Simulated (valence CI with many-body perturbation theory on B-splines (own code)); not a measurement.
# E1 line list for Ra VII

Computed by valence CI with perturbative core correlation (CI+MBPT): four valence electrons over a frozen Dirac-Fock core [Xe] 4f14 5d10, a basis of 11 s, 11 p, 9 d, 7 f, 5 g, 2 h, 1 i functions for each j, with the one-electron correlation potential Σ1 (screened to all orders), the two-electron term Σ2, the three-electron term Σ3, Breit, model QED; selected single and double excitations, second order for the rest, scaled by the run's own slope (own B-spline code, finite nucleus).

With an open or low-lying f shell, different configurations can be misplaced against each other by up to about 5,000 cm⁻¹. No measured levels were compared; by estimate levels hold to about 250 cm⁻¹ or 0.2 % of their energy and the worst to 1 %, as in measured heavy ions of charge 2 to 7; those with d or f electrons hold less well. Core correlation moves these levels by up to 16000 cm⁻¹, and in measured spectra 5 to 20 % of such shifts remained as error; rates that hang on mixing are uncertain with them. The list stops below the first excitations out of the core.

Lines 101 to 150 of 240 in falling wavelength, among levels below 368340 cm⁻¹, chosen from the strongest by gf and those to the six lowest levels. Wavelengths and rates use the calculated energies, so an error of 500 cm⁻¹ moves a line at 96.03 nm by 0.48 % and its rate by three times that or more. Electric multipoles are in the length gauge, E1 and E2 with the static RPA response of the core. Weak lines are less certain than strong ones. Lines between different terms over intervals too small for the method are left out, as are lines whose strength nearly cancels. The highest levels of a list are the least certain.

Levels are named by their leading jj configuration (3d3/2^4 stands for four electrons in 3d with j = 3/2), which in mixed levels can hold well under half, so a name can repeat and another be missing. Letters in brackets count levels of one name in rising energy.

| λ vac (nm) | Upper | Lower | A (s⁻¹) | S (a.u.) |
| --- | --- | --- | --- | --- |
| 96.03 | (5f7/2 6s 6p1/2 6p3/2) J=5 | (5f7/2 6s^2 6p3/2) J=5 | 3.33e+07 | 1.60e-01 |
| 95.01 | (6s 6p1/2 6p3/2^2) J=2 [a] | (6s^2 6p3/2^2) J=2 | 2.45e+07 | 5.19e-02 |
| 94.88 | (6s^2 6p1/2 7p3/2) J=1 | (6s^2 6p1/2 6d3/2) J=1 | 2.20e+08 | 2.78e-01 |
| 94.64 | (6s 6p1/2^2 6d5/2) J=3 | (6s 6p1/2 6p3/2^2) J=2 [b] | 4.13e+07 | 1.21e-01 |
| 94.07 | (5f7/2 6s 6p1/2 6p3/2) J=5 | (5f7/2 6s^2 6p3/2) J=4 | 1.51e+07 | 6.80e-02 |
| 93.77 | (5f5/2 6s 6p1/2 6p3/2) J=4 | (5f5/2 6s^2 6p3/2) J=3 | 3.09e+07 | 1.13e-01 |
| 92.48 | (5f5/2 6s 6p1/2 6p3/2) J=2 | (5f5/2 6s^2 6p3/2) J=3 | 3.31e+07 | 6.45e-02 |
| 91.77 | (6s^2 6p1/2 6d3/2) J=2 | (6s^2 6p3/2^2) J=2 | 3.99e+06 | 7.61e-03 |
| 90.43 | (6s^2 6p1/2 6d3/2) J=1 | (6s^2 6p3/2^2) J=0 | 2.10e+07 | 2.29e-02 |
| 89.64 | (6s 6p1/2^2 6d3/2) J=2 | (6s^2 6p1/2 6d3/2) J=1 | 1.76e+08 | 3.13e-01 |
| 88.44 | (5f5/2 6s 6p1/2^2) J=2 | (5f5/2 6s^2 6p1/2) J=2 | 1.75e+08 | 2.99e-01 |
| 86.67 | (5f5/2 6s 6p1/2^2) J=3 | (5f7/2 6s^2 6p1/2) J=4 | 1.32e+08 | 2.96e-01 |
| 86.51 | (5f5/2 6s 6p1/2^2) J=3 | (5f5/2 6s^2 6p1/2) J=2 | 1.97e+08 | 4.42e-01 |
| 86.17 | (6s 6p1/2 6p3/2^2) J=3 | (6s^2 6p3/2^2) J=2 | 1.64e+08 | 3.62e-01 |
| 85.89 | (6s 6p1/2^2 6p3/2) J=2 | (6s^2 6p1/2 6p3/2) J=2 | 2.12e+08 | 3.32e-01 |
| 85.58 | (6s^2 6p1/2 7p3/2) J=2 | (6s 6p1/2 6p3/2^2) J=3 | 1.12e+09 | 1.73e+00 |
| 85.08 | (5f5/2 6s 6p1/2^2) J=3 | (5f7/2 6s^2 6p1/2) J=3 | 9.49e+07 | 2.02e-01 |
| 84.68 | (6s 6p1/2^2 6d5/2) J=3 | (6s^2 6p1/2 6d5/2) J=3 | 1.30e+08 | 2.73e-01 |
| 84.49 | (6s 6p1/2^2 6d5/2) J=3 | (6s^2 6p1/2 6d5/2) J=2 | 2.69e+08 | 5.61e-01 |
| 83.99 | (5f7/2 6s 6p1/2^2) J=4 | (5f7/2 6s^2 6p1/2) J=4 | 3.39e+08 | 8.92e-01 |
| 82.49 | (5f7/2 6s 6p1/2^2) J=4 | (5f7/2 6s^2 6p1/2) J=3 | 2.36e+08 | 5.89e-01 |
| 82.19 | (6s^2 6p3/2 6d5/2) J=3 | (5f5/2 6s^2 6p1/2) J=3 | 5.20e+07 | 9.98e-02 |
| 81.87 | (5f5/2 6s 6p1/2^2) J=2 | (5f5/2 6s^2 6p1/2) J=3 | 6.05e+08 | 8.19e-01 |
| 81.84 | (6s 6p1/2^2 6d3/2) J=2 | (6s 6p1/2 6p3/2^2) J=3 | 2.80e+07 | 3.78e-02 |
| 81.51 | (6s 6p1/2^2 6p3/2) J=2 | (6s^2 6p1/2 6p3/2) J=1 | 2.71e+08 | 3.62e-01 |
| 80.86 | (6s 6p1/2 6p3/2^2) J=1 [a] | (6s^2 6p3/2^2) J=0 | 1.51e+08 | 1.18e-01 |
| 80.69 | (6s^2 6p1/2 7p3/2) J=2 | (6s^2 6p1/2 6d3/2) J=2 | 5.65e+08 | 7.33e-01 |
| 80.21 | (5f5/2 6s 6p1/2^2) J=3 | (5f5/2 6s^2 6p1/2) J=3 | 2.30e+08 | 4.10e-01 |
| 78.94 | (6s^2 6p1/2 6d3/2) J=1 | (6s^2 6p3/2^2) J=2 | 2.03e+07 | 1.48e-02 |
| 78.86 | (6s^2 6p1/2 7p3/2) J=1 | (6s 6p1/2 6p3/2^2) J=2 [a] | 1.03e+09 | 7.46e-01 |
| 78.56 | (6s 6p1/2^2 6d3/2) J=1 | (6s^2 6p1/2 6d3/2) J=2 | 6.50e+08 | 4.67e-01 |
| 78.35 | (6s^2 6p1/2 7p3/2) J=2 | (6s 6p1/2 6p3/2^2) J=2 [a] | 5.00e+07 | 5.93e-02 |
| 77.36 | (6s 6p1/2^2 6d3/2) J=2 | (6s^2 6p1/2 6d3/2) J=2 | 2.89e+08 | 3.30e-01 |
| 76.50 | (6s^2 6p1/2 7p1/2) J=1 | (6s 6p1/2^2 6p3/2) J=1 | 1.48e+08 | 9.80e-02 |
| 76.49 | (5f7/2 6s 6p1/2^2) J=3 | (5f7/2 6s^2 6p1/2) J=4 | 4.63e+08 | 7.16e-01 |
| 76.37 | (5f7/2 6s 6p1/2^2) J=3 | (5f5/2 6s^2 6p1/2) J=2 | 2.91e+08 | 4.48e-01 |
| 75.91 | (6s^2 6p1/2 6d5/2) J=2 | (6s^2 6p3/2^2) J=2 | 9.74e+06 | 1.05e-02 |
| 75.76 | (6s^2 6p1/2 6d5/2) J=3 | (6s^2 6p3/2^2) J=2 | 1.33e+08 | 2.00e-01 |
| 75.69 | (6s 6p1/2 6p3/2^2) J=1 [b] | (6s^2 6p3/2^2) J=0 | 1.46e+08 | 9.36e-02 |
| 75.25 | (5f7/2 6s 6p1/2^2) J=3 | (5f7/2 6s^2 6p1/2) J=3 | 2.10e+08 | 3.09e-01 |
| 74.60 | (6s 6p1/2^2 6d5/2) J=3 | (6s 6p1/2 6p3/2^2) J=3 | 1.81e+08 | 2.59e-01 |
| 73.20 | (6s 6p1/2^2 6p3/2) J=1 | (6s^2 6p1/2 6p3/2) J=2 | 8.87e+08 | 5.15e-01 |
| 72.57 | (6s^2 6p1/2 7p1/2) J=0 | (6s 6p1/2^2 6p3/2) J=1 | 7.15e+08 | 1.35e-01 |
| 71.56 | (6s 6p1/2 6p3/2^2) J=1 [a] | (6s^2 6p3/2^2) J=2 | 3.38e+08 | 1.83e-01 |
| 71.41 | (5f7/2 6s 6p1/2^2) J=3 | (5f5/2 6s^2 6p1/2) J=3 | 1.48e+08 | 1.86e-01 |
| 70.00 | (6s 6p1/2^2 6p3/2) J=1 | (6s^2 6p1/2 6p3/2) J=1 | 2.66e+08 | 1.35e-01 |
| 69.92 | (6s^2 6p3/2 7s) J=1 | (5f5/2 6s^2 6p1/2) J=2 | 5.45e+07 | 2.76e-02 |
| 69.24 | (6s 6p1/2 6p3/2^2) J=2 [b] | (6s^2 6p3/2^2) J=2 | 6.74e+08 | 5.52e-01 |
| 69.04 | (6s 6p1/2^2 6d5/2) J=3 | (6s 6p1/2 6p3/2^2) J=2 [a] | 1.33e+08 | 1.51e-01 |
| 67.53 | (6s^2 6p1/2 7s) J=1 | (6s^2 6p3/2^2) J=0 | 9.49e+07 | 4.33e-02 |

Time and hardware: the run behind this took 7 min (wall time) on one thread of Intel Xeon at 2.3 GHz. The host was shared with other jobs.
